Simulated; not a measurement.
def2 core potentials replace the inner electrons of Sn.

Species: Sn17H36 nanodot (charge 0, multiplicity 1).

Computed with PBE-D3(BJ)/def2-SVP. No frequencies were computed at this level.

Input:
```yaml
crystal:
  periodic: [false, false, false]
  atoms:
    - { symbol: Sn, position_ang: [-3.2773, -3.2742, 0.2024] }
    - { symbol: Sn, position_ang: [-1.6093, -1.6169, 1.6126] }
    - { symbol: Sn, position_ang: [-3.2698, -0.2132, 3.2824] }
    - { symbol: Sn, position_ang: [-0.1801, -3.2817, 3.2539] }
    - { symbol: Sn, position_ang: [0.0039, 0.0046, -0.0027] }
    - { symbol: Sn, position_ang: [-1.6137, 1.6175, -1.6164] }
    - { symbol: Sn, position_ang: [-3.2769, 0.2093, -3.2789] }
    - { symbol: Sn, position_ang: [-3.275, 3.2776, -0.2038] }
    - { symbol: Sn, position_ang: [-0.2061, 3.2834, -3.2781] }
    - { symbol: Sn, position_ang: [1.6201, -1.6155, -1.6169] }
    - { symbol: Sn, position_ang: [0.2054, -3.2723, -3.2817] }
    - { symbol: Sn, position_ang: [3.2527, -3.3049, -0.2068] }
    - { symbol: Sn, position_ang: [3.2842, -0.206, -3.2742] }
    - { symbol: Sn, position_ang: [1.6166, 1.6222, 1.6168] }
    - { symbol: Sn, position_ang: [0.2031, 3.2775, 3.285] }
    - { symbol: Sn, position_ang: [3.2727, 0.2166, 3.2887] }
    - { symbol: Sn, position_ang: [3.271, 3.2914, 0.2077] }
    - { symbol: H, position_ang: [-2.4943, -4.3815, -0.7535] }
    - { symbol: H, position_ang: [-4.3766, -2.4856, -0.7619] }
    - { symbol: H, position_ang: [-4.1696, -4.1546, 1.2953] }
    - { symbol: H, position_ang: [-2.4858, 0.7557, 4.3808] }
    - { symbol: H, position_ang: [-4.3778, 0.7427, 2.4993] }
    - { symbol: H, position_ang: [-4.1469, -1.3055, 4.1763] }
    - { symbol: H, position_ang: [0.844, -2.5056, 4.3041] }
    - { symbol: H, position_ang: [0.7198, -4.4206, 2.4487] }
    - { symbol: H, position_ang: [-1.2589, -4.1286, 4.1946] }
    - { symbol: H, position_ang: [-2.4921, -0.762, -4.3729] }
    - { symbol: H, position_ang: [-4.1545, 1.2984, -4.177] }
    - { symbol: H, position_ang: [-4.386, -0.7435, -2.4925] }
    - { symbol: H, position_ang: [-2.4901, 4.3842, 0.753] }
    - { symbol: H, position_ang: [-4.1748, 4.1596, -1.287] }
    - { symbol: H, position_ang: [-4.3684, 2.4912, 0.7691] }
    - { symbol: H, position_ang: [0.736, 4.4011, -2.4917] }
    - { symbol: H, position_ang: [0.7779, 2.5006, -4.3635] }
    - { symbol: H, position_ang: [-1.294, 4.1522, -4.1852] }
    - { symbol: H, position_ang: [1.2914, -4.1617, -4.1707] }
    - { symbol: H, position_ang: [-0.7614, -2.4935, -4.3862] }
    - { symbol: H, position_ang: [-0.7551, -4.3758, -2.4958] }
    - { symbol: H, position_ang: [4.237, -2.5623, 0.9048] }
    - { symbol: H, position_ang: [4.2615, -4.0693, -1.2851] }
    - { symbol: H, position_ang: [2.4372, -4.509, 0.5942] }
    - { symbol: H, position_ang: [4.3698, 0.7772, -2.488] }
    - { symbol: H, position_ang: [4.1948, -1.2916, -4.1433] }
    - { symbol: H, position_ang: [2.4988, 0.738, -4.391] }
    - { symbol: H, position_ang: [1.2919, 4.1728, 4.1665] }
    - { symbol: H, position_ang: [-0.7726, 4.376, 2.5101] }
    - { symbol: H, position_ang: [-0.7459, 2.4868, 4.3944] }
    - { symbol: H, position_ang: [4.2458, 1.2994, 4.0905] }
    - { symbol: H, position_ang: [4.2942, -0.8457, 2.5226] }
    - { symbol: H, position_ang: [2.4734, -0.6421, 4.4639] }
    - { symbol: H, position_ang: [4.1538, 4.186, 1.296] }
    - { symbol: H, position_ang: [4.3767, 2.5115, -0.7543] }
    - { symbol: H, position_ang: [2.4797, 4.3898, -0.7544] }
basis:
  gaussian: { orbitals: def2-svp }
hamiltonian:
  xc: pbe
  dispersion: d3bj
relax:
  max_steps: 150
  f_tol: 0.02
scf:
  lower_state_search: light
```

Output:

```
Functional definition: PBE
7035 factors; their error is unknown
mean field evaluation 1: about -99708.1759 eV, gradient 4.5e1 eV
mean field evaluation 2: about -99701.2033 eV, gradient 6.2e1 eV
mean field evaluation 4: about -99715.3436 eV, gradient 8.0e0 eV
mean field evaluation 8: about -99715.5560 eV, gradient 9.3e-1 eV
mean field evaluation 16: about -99715.4979 eV, gradient 2.6e-4 eV
mean field -99715.49790870 eV, -3664.4769585526 hartree, gradient 4.2e-5 eV, S^2 0.000000; 0 other end points of the search recorded, 0 dependent functions left out
reference -99715.49803516 eV, -3664.4769632001 hartree; 205, 205 occupied and 417, 417 virtual orbitals, 7035 factors
relax step   1: F+E_penalty+E_count = -99718.20819547 eV  Δ(F+E_penalty+E_count) = +0.000e0 eV  max|allowed force component| = 7.647e-1 eV/Å  Δτ_max = 0.0000 Å  (30 SCF iters, accepted)
these checks for a lower state are left out or cut short: starts, cluster_reference, orbital_swaps, neighbouring_geometries, increment
7035 factors; their error is unknown
mean field -99716.72536137 eV, -3664.5220666061 hartree, gradient 1.2e-5 eV, S^2 0.000000; 0 other end points of the search recorded, 0 dependent functions left out
reference -99716.72548730 eV, -3664.5220712340 hartree; 205, 205 occupied and 417, 417 virtual orbitals, 7035 factors
relax step   2: F+E_penalty+E_count = -99719.26548046 eV  Δ(F+E_penalty+E_count) = -1.057e0 eV  max|allowed force component| = 5.364e-1 eV/Å  Δτ_max = 0.1912 Å  (38 SCF iters, accepted)
these checks for a lower state are left out or cut short: starts, cluster_reference, orbital_swaps, neighbouring_geometries, increment
7035 factors; their error is unknown
mean field evaluation 32: about -99717.2573 eV, gradient 1.7e-3 eV
mean field -99717.25734686 eV, -3664.5416167123 hartree, gradient 1.8e-5 eV, S^2 0.000000; 0 other end points of the search recorded, 0 dependent functions left out
reference -99717.25747411 eV, -3664.5416213886 hartree; 205, 205 occupied and 417, 417 virtual orbitals, 7035 factors
relax step   3: F+E_penalty+E_count = -99719.81202714 eV  Δ(F+E_penalty+E_count) = -5.465e-1 eV  max|allowed force component| = 2.371e-2 eV/Å  Δτ_max = 0.0752 Å  (30 SCF iters, accepted)
these checks for a lower state are left out or cut short: starts, cluster_reference, orbital_swaps, neighbouring_geometries, increment
7035 factors; their error is unknown
mean field -99717.25144955 eV, -3664.5413999905 hartree, gradient 1.1e-5 eV, S^2 0.000000; 0 other end points of the search recorded, 0 dependent functions left out
reference -99717.25157644 eV, -3664.5414046533 hartree; 205, 205 occupied and 417, 417 virtual orbitals, 7035 factors
relax step   4: F+E_penalty+E_count = -99719.81865137 eV  Δ(F+E_penalty+E_count) = -6.624e-3 eV  max|allowed force component| = 4.843e-3 eV/Å  Δτ_max = 0.0374 Å  (31 SCF iters, accepted)
7035 factors; their error is unknown
mean field -99717.25144955 eV, -3664.5413999905 hartree, gradient 1.1e-5 eV, S^2 0.000000; 1 other end points of the search recorded, 0 dependent functions left out
reference -99717.25157644 eV, -3664.5414046533 hartree; 205, 205 occupied and 417, 417 virtual orbitals, 7035 factors
Total energy: -99719.81877825 eV, -3664.6357475799 hartree
Atom 0 at    -3.359605    -3.364652     0.201533 Å, force     0.003158     0.003314     0.002094 eV/Å
Atom 1 at    -1.641844    -1.649672     1.643012 Å, force     0.003630     0.002420    -0.003122 eV/Å
Atom 2 at    -3.350550    -0.215861     3.373228 Å, force     0.003292    -0.002548    -0.002972 eV/Å
Atom 3 at    -0.158283    -3.363158     3.325621 Å, force    -0.002621     0.003973    -0.003580 eV/Å
Atom 4 at    -0.001107     0.002221    -0.002125 Å, force    -0.000598    -0.000223    -0.000632 eV/Å
Atom 5 at    -1.645572     1.652330    -1.647360 Å, force     0.002774    -0.003471     0.003527 eV/Å
Atom 6 at    -3.364933     0.211141    -3.361755 Å, force     0.003099     0.002797     0.003653 eV/Å
Atom 7 at    -3.361378     3.364656    -0.199780 Å, force     0.003282    -0.003412    -0.002543 eV/Å
Atom 8 at    -0.199298     3.367767    -3.361023 Å, force    -0.002188    -0.003280     0.003361 eV/Å
Atom 9 at     1.640952    -1.649452    -1.649077 Å, force    -0.003212     0.003123     0.003332 eV/Å
Atom 10 at     0.195228    -3.351127    -3.377410 Å, force     0.001841     0.004336     0.002572 eV/Å
Atom 11 at     3.322523    -3.404478    -0.211169 Å, force    -0.003694     0.004164    -0.002425 eV/Å
Atom 12 at     3.372134    -0.209957    -3.352658 Å, force    -0.003127    -0.002492     0.003927 eV/Å
Atom 13 at     1.641206     1.649996     1.649285 Å, force    -0.003205    -0.003925    -0.002913 eV/Å
Atom 14 at     0.195689     3.367065     3.362818 Å, force     0.001559    -0.002284    -0.003120 eV/Å
Atom 15 at     3.350496     0.228827     3.390943 Å, force    -0.002760     0.000795    -0.002674 eV/Å
Atom 16 at     3.356078     3.369647     0.208810 Å, force    -0.002134    -0.003371     0.001603 eV/Å
Atom 17 at    -2.475330    -4.471500    -0.790505 Å, force     0.002068    -0.002423    -0.000897 eV/Å
Atom 18 at    -4.452255    -2.477897    -0.804130 Å, force    -0.001860     0.001521    -0.001951 eV/Å
Atom 19 at    -4.287105    -4.275809     1.347284 Å, force    -0.000785    -0.000906     0.003312 eV/Å
Atom 20 at    -2.462939     0.787009     4.467563 Å, force     0.002141     0.001050     0.002326 eV/Å
Atom 21 at    -4.458318     0.778977     2.492892 Å, force    -0.001935     0.001495    -0.001602 eV/Å
Atom 22 at    -4.261088    -1.364894     4.297014 Å, force    -0.000520    -0.003611     0.001030 eV/Å
Atom 23 at     0.916986    -2.480248     4.353151 Å, force     0.003869     0.002437     0.000184 eV/Å
Atom 24 at     0.767474    -4.503703     2.412469 Å, force     0.001885    -0.002184    -0.003290 eV/Å
Atom 25 at    -1.273456    -4.237547     4.322713 Å, force    -0.001145    -0.000452     0.001440 eV/Å
Atom 26 at    -2.483845    -0.800855    -4.453103 Å, force     0.001699    -0.001305    -0.001830 eV/Å
Atom 27 at    -4.273384     1.357969    -4.290495 Å, force    -0.000841     0.003684    -0.000792 eV/Å
Atom 28 at    -4.474642    -0.775229    -2.474378 Å, force    -0.002204    -0.000804     0.002319 eV/Å
Atom 29 at    -2.476287     4.477514     0.784828 Å, force     0.001983     0.002750     0.000711 eV/Å
Atom 30 at    -4.298507     4.269899    -1.342396 Å, force    -0.001341     0.000271    -0.003436 eV/Å
Atom 31 at    -4.445195     2.476749     0.814555 Å, force    -0.001474    -0.001943     0.001943 eV/Å
Atom 32 at     0.768733     4.492478    -2.472512 Å, force     0.000458     0.002671     0.002250 eV/Å
Atom 33 at     0.831288     2.483888    -4.432713 Å, force     0.002210    -0.002005    -0.000948 eV/Å
Atom 34 at    -1.341968     4.259393    -4.310973 Å, force    -0.003187     0.000131    -0.001468 eV/Å
Atom 35 at     1.341812    -4.277754    -4.288768 Å, force     0.003252    -0.001095    -0.000689 eV/Å
Atom 36 at    -0.792425    -2.462692    -4.484856 Å, force    -0.000354     0.002513    -0.003140 eV/Å
Atom 37 at    -0.814399    -4.445840    -2.497641 Å, force    -0.002637    -0.001377     0.001335 eV/Å
Atom 38 at     4.276745    -2.572887     0.967610 Å, force    -0.000720     0.000583     0.003389 eV/Å
Atom 39 at     4.389886    -4.165109    -1.345012 Å, force     0.002130     0.000680    -0.003140 eV/Å
Atom 40 at     2.411509    -4.637072     0.590487 Å, force    -0.003004    -0.004843    -0.001835 eV/Å
Atom 41 at     4.450239     0.809347    -2.463544 Å, force     0.001812     0.001025     0.002308 eV/Å
Atom 42 at     4.314081    -1.355820    -4.248417 Å, force     0.000982    -0.003975    -0.000304 eV/Å
Atom 43 at     2.491952     0.770209    -4.473676 Å, force    -0.001704     0.000605    -0.002066 eV/Å
Atom 44 at     1.343151     4.293426     4.273309 Å, force     0.003255     0.001086     0.000357 eV/Å
Atom 45 at    -0.814311     4.461282     2.482995 Å, force    -0.001077     0.001762    -0.002583 eV/Å
Atom 46 at    -0.791846     2.480571     4.472281 Å, force    -0.001391    -0.001871     0.001415 eV/Å
Atom 47 at     4.368131     1.382289     4.189698 Å, force     0.001936     0.004771    -0.000674 eV/Å
Atom 48 at     4.355954    -0.894309     2.542909 Å, force    -0.000147    -0.002076    -0.000522 eV/Å
Atom 49 at     2.457914    -0.635201     4.594489 Å, force    -0.002427     0.002564     0.004278 eV/Å
Atom 50 at     4.264173     4.298326     1.355883 Å, force     0.000160     0.001056     0.003883 eV/Å
Atom 51 at     4.466427     2.488890    -0.782904 Å, force     0.001866    -0.002555    -0.000064 eV/Å
Atom 52 at     2.469506     4.460958    -0.798801 Å, force    -0.002050     0.000854    -0.001334 eV/Å
Dipole moment:    -0.004546    -0.001132    -0.000388 e Å
```

Cost: very roughly 10 core-minutes.
